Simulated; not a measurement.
Neutral radon inside a hard spherical wall (all orbitals vanish at R), configuration held at [Rn] and not refilled when levels cross. Calculated with a radial shooting solver on a logarithmic mesh with Libxc functionals: scalar-relativistic Kohn-Sham, PBE, spin-polarised, spherical densities, point nucleus. Eigenvalues in eV for spin up, with the zero of energy where the potential of the charges vanishes at infinity; a dash marks a level that is unbound or too diffuse for the functional's potential to be trusted. A positive occupied level is held by the wall or, in an anion where self-interaction has pushed it up, behind a barrier. The pressure on the wall is -dE/dV.

| R (bohr) | E (hartree) | kinetic (hartree) | e(5p) | e(5d) | e(6s) | e(6p) | e(7s, empty) | e(6d, empty) | pressure (GPa) |
|---|---|---|---|---|---|---|---|---|---|
| free | -23556.5974 | 27036.533 | -127.78 | -46.266 | -21.879 | -7.715 | - | - | 0 |
| 15 | -23556.5974 | 27036.533 | -127.78 | -46.266 | -21.879 | -7.715 | -0.697 | - | < 0.0001 |
| 12 | -23556.5974 | 27036.533 | -127.78 | -46.266 | -21.878 | -7.715 | -0.593 | 1.449 | < 0.0001 |
| 10 | -23556.5974 | 27036.534 | -127.77 | -46.260 | -21.873 | -7.710 | -0.338 | 1.849 | 0.00239 |
| 7 | -23556.5914 | 27036.588 | -127.52 | -46.004 | -21.653 | -7.502 | 1.636 | 3.537 | 0.425 |
| 6 | -23556.5709 | 27036.740 | -126.95 | -45.446 | -21.186 | -7.037 | 4.023 | 5.100 | 2.55 |
| 5 | -23556.4788 | 27037.315 | -125.29 | -43.832 | -19.875 | -5.618 | 9.685 | 8.446 | 16.8 |
| 4 | -23556.0339 | 27039.646 | -120.61 | -39.347 | -16.178 | -1.120 | 25.040 | 16.956 | 132 |
| 3 | -23553.5107 | 27050.762 | -107.27 | -26.901 | -3.730 | 15.454 | 74.524 | 44.010 | 1460 |
| 2.5 | -23548.5035 | 27070.952 | -91.693 | -12.367 | 15.216 | 40.676 | 140.63 | 80.941 | 6200 |
| 2 | -23532.1591 | 27131.960 | -59.636 | 19.786 | 68.179 | 108.26 | 294.17 | 169.00 | 34200 |

Time and hardware: 11 timed runs behind this took 0.29 to 0.34 s of wall time each (median 0.31 s), on one thread (processor not recorded).
